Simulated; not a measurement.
Reaction (formal exchange of groups at the Si–O bond): `CCO[SiH2]C` + `B[SiH2]B` → `B[SiH2]B[SiH2]C` + `CCO`

Calculated with an electronic-structure code (gas phase, PBE0-D4/def2-TZVP geometries, no zero-point term in ΔE). CCSD(T)/CBS is the MP2 limit (def2-TZVPP, def2-QZVPP) plus CCSD(T) − MP2 in def2-TZVPP, frozen cores. Functionals use def2-TZVPP. Each species was taken in one conformer, which may not be the lowest.

CCSD(T)/CBS gives +24.6 kcal/mol.

(1) Another level gave +24.8 kcal/mol. Which?
A. PBE0/def2-TZVPP
B. ωB97X-V/def2-TZVPP
C. PBE/def2-TZVPP
D. r2SCAN-D4/def2-TZVPP

Largest T1 diagnostic among the species: 0.015.

## Answers

(1) B. ωB97X-V 24.8, PBE 19.6, r2SCAN-D4 23.5, PBE0 21.5 kcal/mol.

From PBE to PBE0 (25 % exact exchange), in def2-TZVPP and without D4, ΔE moves by +1.9 kcal/mol. In def2-TZVPP, CCSD(T) changes the Hartree–Fock value by −6.3 kcal/mol (the triples alone add −0.8 kcal/mol) and MP2 changes it by −4.5 kcal/mol.

CCSD(T)/CBS has its own doubt, a few kJ/mol and more with outer-core shells, so smaller differences from it don't rank the levels.

Wall-clock times of runs on species here: PBE0-D4/def2-TZVP vibrational analysis (2 runs), 63 to 74 s each. They ran on 2 threads of Arm Neoverse V1 (where recorded). Some shared hosts; development build.
